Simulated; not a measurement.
All-electron atom: Os3+ in [Xe] 4f14 5d5.

Calculated with a radial shooting solver on a logarithmic mesh with Libxc functionals: Dirac Kohn-Sham, PBEsol, spin-unpolarised, spherical densities, point nucleus; open shells fill j = l - 1/2 first.

Energy parts (hartree):
total: -17274.8629
kinetic: 19614.3256
electron-nucleus: -43216.2149
Hartree: 6662.0082
exchange-correlation: -334.9819

Orbitals (lengths in bohr, moments of r in powers of bohr; r(max) is where P^2 peaks):
| orbital | occ. | eigenvalue (hartree) | r(max) | <r> | <1/r> |
|---|---|---|---|---|---|
| 1s1/2 | 2 | -2711.139 | 0.01102 | 0.01773 | 90.49 |
| 2s1/2 | 2 | -472.7545 | 0.06360 | 0.07426 | 22.10 |
| 2p1/2 | 2 | -452.6502 | 0.04711 | 0.06131 | 22.06 |
| 2p3/2 | 4 | -396.4028 | 0.05416 | 0.06950 | 18.31 |
| 3s1/2 | 2 | -110.8557 | 0.1791 | 0.1934 | 8.112 |
| 3p1/2 | 2 | -101.8718 | 0.1674 | 0.1835 | 8.025 |
| 3p3/2 | 4 | -89.60700 | 0.1819 | 0.1986 | 7.053 |
| 3d3/2 | 4 | -74.57028 | 0.1421 | 0.1735 | 6.950 |
| 3d5/2 | 6 | -71.91316 | 0.1461 | 0.1781 | 6.724 |
| 4s1/2 | 2 | -24.26101 | 0.4053 | 0.4318 | 3.419 |
| 4p1/2 | 2 | -20.49420 | 0.4044 | 0.4358 | 3.309 |
| 4p3/2 | 4 | -17.60980 | 0.4345 | 0.4694 | 2.970 |
| 4d3/2 | 4 | -11.43293 | 0.4295 | 0.4826 | 2.760 |
| 4d5/2 | 6 | -10.89872 | 0.4390 | 0.4939 | 2.680 |
| 5s1/2 | 2 | -4.46823 | 0.9140 | 1.005 | 1.352 |
| 5p1/2 | 2 | -3.30252 | 0.9733 | 1.094 | 1.226 |
| 4f5/2 | 6 | -3.07840 | 0.4030 | 0.5521 | 2.258 |
| 4f7/2 | 8 | -2.97519 | 0.4078 | 0.5602 | 2.226 |
| 5p3/2 | 4 | -2.84633 | 1.055 | 1.190 | 1.107 |
| 5d3/2 | 4 | -1.30418 | 1.304 | 1.586 | 0.8161 |
| 5d5/2 | 1 | -1.25752 | 1.341 | 1.631 | 0.7911 |

The highest occupied level is 5d5/2 at -34.219 eV. The density falls to 0.001 e/bohr^3 at r = 3.38 bohr. Summed over all electrons, <r^2> = 36.83 bohr^2, which gives a Langevin (diamagnetic) susceptibility term of -29.2 x 10^-6 cm^3/mol. For comparison, the ionisation energy in NIST's Atomic Spectra Database is 41 eV (theoretical). In exact Kohn-Sham theory the highest level is minus the ionisation energy, but local and semilocal functionals leave it too shallow, through self-interaction and a potential that decays too fast; potentials with the right tail come closer.

Beside tabulated values, note that spin-unpolarised runs miss the spin-polarisation part of the exchange energy of open shells.

Time and hardware: the run behind this needed 0.24 s of wall time on one thread (processor not recorded).
